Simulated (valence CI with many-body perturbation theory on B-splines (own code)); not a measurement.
# Hs²⁷⁺: input, log and results

Calculated by valence CI with perturbative core correlation (CI+MBPT): three valence electrons over a frozen Dirac-Fock core [Xe] 4f14 5d10, a basis of 7 s, 7 p, 7 d, 7 f, 4 g, 2 h functions for each j, with the one-electron correlation potential Σ1 (screened to all orders), the two-electron term Σ2, the three-electron term Σ3, Breit, model QED; selected single and double excitations, second order for the rest, scaled by the run's own slope (own B-spline code, finite nucleus).

Command, and the settings that its task file holds:

```sh
python run_cv.py task.json out
```

```
atom Hs  Z=108  mass_number=269  rms_radius_fm=5.9666
core [Xe] 4f14 5d10
valence 5f1 6s2
avg = 1
basis = M
beyond = 1
breit = 1
cap = 32000
capref = 2200
cscale = 1
de = 0.0
dress = 0
eps = 2e-08
extrap = 1
h = 0.27
hh = 1
l2 = 3
lcore = 6
maxit = 60
n2 = 5
natural = 1
nlev = 190
nno = [4, 4, 4, 5, 3, 2]
nroot = 40
nsp = [3, 3, 3, 2, 1, 0]
pt2 = 1
qed = 1
rpa = 1
s1 = 1
s2 = 1
s3 = 1
screen = 1
tol = 2e-05
whole = 1
```

It took 3.3 min on 1 thread of Arm Neoverse N1 (shared host).

Log. The first blocks belong to the next ion, which gives the ionisation energy. Fields: 2J, parity (1 odd), roots, reference size, generating configurations, candidates as configurations/state functions, variational space P, stored matrix elements, Davidson steps; e2 is the range of second-order energies in hartree. The first line gives the box (bohr), its intervals, the orbitals and the steps of their self-consistent field. Window is the range of levels sought, series limit the energy at which the first omitted orbital would enter, core excitation an estimate of the first excitation out of the core, left out the lowest levels not solved, and shifts from estimates the range by which levels moved from their first estimate, all in cm⁻¹.

```
rmax 6.7 intervals 59 orbitals 61 references ['5f 6s2', '5f2 6s', '5f3', '6s2 6p', '5f 6s 6p'] scf 4 t 2.2
2J=8 par=0 roots 2 ref 27 generators 2 cand 614/614 P 453/453 nnz 0 it 0
2J=8 par=0 roots 2 ref 27 generators 7 cand 188/188 P 559/559 nnz 0 it 0
   second order: generators 10 cand 82/82 e2 -0.00000 -0.00000
2J=4 par=0 roots 2 ref 41 generators 3 cand 663/663 P 504/504 nnz 0 it 0
2J=4 par=0 roots 2 ref 41 generators 9 cand 200/200 P 617/617 nnz 0 it 0
   second order: generators 10 cand 87/87 e2 -0.00000 -0.00000
2J=10 par=0 roots 2 ref 14 generators 3 cand 433/433 P 347/347 nnz 0 it 0
2J=10 par=0 roots 2 ref 14 generators 7 cand 100/100 P 402/402 nnz 0 it 0
   second order: generators 10 cand 45/45 e2 -0.00000 -0.00000
reference levels 1464, estimated 677, window 1461582 1/cm; series limit 2850577, core excitation 1472207
2J=9 par=1 roots 23 ref 102 generators 23 cand 5399/16584 P 2250/6398 nnz 6.7e+06 it 5
2J=9 par=1 roots 23 ref 102 generators 43 cand 5569/17586 P 4013/11130 nnz 1.6e+07 it 7
   second order: generators 78 cand 5888/18937 e2 -0.00003 -0.00000
2J=7 par=0 roots 17 ref 148 generators 21 cand 5414/16094 P 2460/7261 nnz 7.3e+06 it 5
2J=7 par=0 roots 17 ref 148 generators 40 cand 5864/18720 P 4458/12874 nnz 2e+07 it 7
   second order: generators 71 cand 5667/19013 e2 -0.00003 -0.00000
2J=3 par=1 roots 24 ref 102 generators 25 cand 5282/12900 P 2863/6399 nnz 5.9e+06 it 7
2J=3 par=1 roots 24 ref 102 generators 59 cand 5111/12903 P 4529/10257 nnz 1.2e+07 it 7
   second order: generators 92 cand 6783/16467 e2 -0.00002 -0.00000
2J=9 par=0 roots 14 ref 127 generators 20 cand 5059/14897 P 2245/6644 nnz 6.4e+06 it 4
2J=9 par=0 roots 14 ref 127 generators 35 cand 5563/17386 P 4053/11763 nnz 1.7e+07 it 10
   second order: generators 70 cand 5974/19347 e2 -0.00002 -0.00000
2J=3 par=0 roots 15 ref 114 generators 21 cand 4941/11846 P 2845/6400 nnz 5.2e+06 it 5
2J=3 par=0 roots 15 ref 114 generators 46 cand 5085/12887 P 4395/10138 nnz 1.2e+07 it 5
   second order: generators 73 cand 6528/15806 e2 -0.00001 -0.00000
2J=5 par=1 roots 28 ref 119 generators 23 cand 5761/16662 P 2387/6396 nnz 6.2e+06 it 5
2J=5 par=1 roots 28 ref 119 generators 55 cand 6078/18170 P 4630/12353 nnz 1.9e+07 it 8
   second order: generators 92 cand 6590/19641 e2 -0.00002 -0.00000
2J=5 par=0 roots 18 ref 146 generators 23 cand 5377/15146 P 2626/7063 nnz 6.6e+06 it 4
...
2J=17 par=1 roots 2 ref 8 generators 2 cand 599/1349 P 1037/2293 nnz 0 it 4
   second order: generators 8 cand 1724/3926 e2 -0.00001 -0.00000
2J=15 par=0 roots 2 ref 32 generators 9 cand 2057/4830 P 1415/3228 nnz 1.8e+06 it 4
2J=15 par=0 roots 2 ref 32 generators 13 cand 2145/5356 P 1757/4017 nnz 2.7e+06 it 5
   second order: generators 22 cand 3518/8717 e2 -0.00001 -0.00001
2J=17 par=0 roots 1 ref 16 generators 4 cand 720/1495 P 1180/2620 nnz 1.3e+06 it 3
2J=17 par=0 roots 1 ref 16 generators 6 cand 1200/2655 P 1321/2900 nnz 1.6e+06 it 4
   second order: generators 8 cand 1194/2631 e2 -0.00001 -0.00001
left out: unestimated 2120693, estimated 1541232, shifts from estimates -8 to 16
operators 13.7
```

The Davidson iterations converged.

The last digits are not significant, and no measured levels were compared; by estimate large intervals hold to a few tenths of a per cent, small ones and those within an open d or f shell to about a per cent. Excitations out of the core, of the other parity, are not computed and may begin above about 146 eV (a cautious bound); beyond it only levels of the ground parity were kept, without lifetimes. The start configuration was taken from a lighter ion of the sequence.

```
Valence energy                            : -80.30921 hartree
Ionisation energy                         : 693.38 eV
Reference configurations for the orbitals : 5f 6s2, 5f2 6s, 5f3, 6s2 6p, 5f 6s 6p
Radial orbitals                           : 61
Box radius                                : 6.73 bohr
Largest variational space                 : 12874
Lowest levels                             : (5f5/2^3) J=9/2 0.0, (5f5/2^2 6s) J=7/2 21851, (5f5/2^3) J=3/2 24143, (5f5/2^2 6s) J=9/2 30669, (5f5/2^2 6s) J=3/2 36915, (5f5/2^3) J=5/2 38222, (5f5/2^2 6s) J=5/2 43612, (5f5/2^2 5f7/2) J=11/2 [a] 45544, (5f5/2^2 5f7/2) J=9/2 [a] 59596, (5f5/2^2 5f7/2) J=13/2 66997, (5f5/2^2 5f7/2) J=5/2 [a] 67397, (5f5/2^2 5f7/2) J=3/2 [a] 67894, (5f5/2^2 5f7/2) J=7/2 [a] 69743, (5f5/2 6s^2) J=5/2 71704 cm⁻¹
```

Levels are named by their leading jj configuration (3d3/2^4 stands for four electrons in 3d with j = 3/2), which in mixed levels can hold well under half, so a name can repeat and another be missing. Letters in brackets count levels of one name in rising energy.
